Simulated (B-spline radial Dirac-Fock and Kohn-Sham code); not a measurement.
# Md⁴⁷⁺: eigenvalues, ΔSCF and the reference

System: the Md⁴⁷⁺ ion, configuration 1s2 2s2 2p6 3s2 3p6 3d10 4s2 4p6 4d10 4f8.

The density-functional columns are spherical, spin-unpolarised Dirac-Kohn-Sham results without Breit or QED terms: −ε is minus the orbital energy of the initial state and ΔSCF the difference of two total energies. The reference in the last column comes from relaxed Dirac-Fock hole states (ΔSCF) with Breit and QED corrections and a finite nucleus. All numbers are from an atomic code on a B-spline grid, in eV; a selection of levels is shown. The Kohn-Sham columns are given as differences from the reference. For the 1s level of heavy atoms much of the gap between ΔSCF and the reference is the Breit and QED part, -1027.8 eV here; for other levels the error of the functional can be larger.

| level | LDA −ε − DF | LDA ΔSCF − DF | Dirac-Fock |
| --- | --- | --- | --- |
| 1s | +104.0 | +1038.1 | 147612.4 |
| 2s | -207.8 | -3.5 | 30467.4 |
| 2p1/2 | -113.1 | +150.8 | 29512.0 |
| 2p3/2 | -182.9 | +14.6 | 23425.1 |
| 3s | -145.8 | -67.9 | 9471.2 |
| 3p1/2 | -115.6 | -32.1 | 9038.6 |
| 3p3/2 | -119.3 | -47.3 | 7576.3 |
| 3d3/2 | -93.6 | -10.1 | 6919.1 |
| 3d5/2 | -97.8 | -17.9 | 6642.7 |
| 4s | -81.2 | -39.7 | 3902.7 |
| 4p1/2 | -67.5 | -25.4 | 3701.5 |
| 4p3/2 | -67.7 | -29.7 | 3264.9 |
| 4d3/2 | -48.4 | -9.2 | 2952.2 |
| 4d5/2 | -49.1 | -10.9 | 2871.8 |
| 4f | -39.5 | +1.7 | 2477.2 |

Values without a named source are computed, but for edge energies of neutral atoms, which are taken from tables.
